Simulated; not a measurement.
A structure relaxed at PBE-D4/def2-SVP, charge 0, singlet:

Cartesian coordinates in Å:
```
Zr 0.651 0.045 -0.032
C -1.764 0.762 0.187
C -1.530 -0.238 1.177
C -1.279 -1.474 0.502
C -1.353 -1.235 -0.901
C -1.644 0.148 -1.096
H -1.980 1.820 0.379
H -1.556 -0.092 2.263
H -1.060 -2.433 0.988
H -1.207 -1.977 -1.695
H -1.759 0.649 -2.065
S 1.856 -0.013 2.096
C 0.942 1.017 3.316
H 1.682 1.418 4.037
H 0.208 0.398 3.871
H 0.427 1.869 2.830
S 1.213 2.313 -0.762
C 0.093 2.953 -2.068
H 0.095 2.290 -2.955
H 0.464 3.951 -2.371
H -0.941 3.063 -1.687
S 2.069 -1.405 -1.400
C 1.646 -3.179 -1.183
H 2.407 -3.647 -0.529
H 1.670 -3.675 -2.173
H 0.648 -3.326 -0.728
```

Give its formula, name or SMILES.

ZrCp(SMe)3 (C8H14S3Zr).

Summarise the bond lengths by kind (pairs closer than 1.2 times the sum of covalent radii, bridged metal pairs left out).

5 × C–C 1.42 to 1.43 Å; 5 × C–Zr 2.51 to 2.53 Å; 3 × C–S 1.84 Å; 3 × S–Zr 2.45 Å; 14 × C–H 1.10 to 1.11 Å. The metal has 8 neighbours: C 2.53 Å, C 2.51 Å, C 2.51 Å, C 2.53 Å, C 2.53 Å, S 2.45 Å, S 2.45 Å, S 2.45 Å.

In the def2 sets Zr takes a core potential; there is no spin–orbit coupling. The relaxation made no stability test and no search for a lower SCF solution.

Cost: the PBE-D4/def2-SVP relaxation behind this (26 atoms in its input) took 37 s of wall time on one NVIDIA H100 GPU, with 2 threads of AMD EPYC 7R13. Launch command: `dft run in.yaml --threads 2 --pin off --events-out ev --progress --plain --max-ram 22528MiB --backend cuda --devices 0, --max-vram 18GiB`. The host and GPU were shared, and the program was a development build.
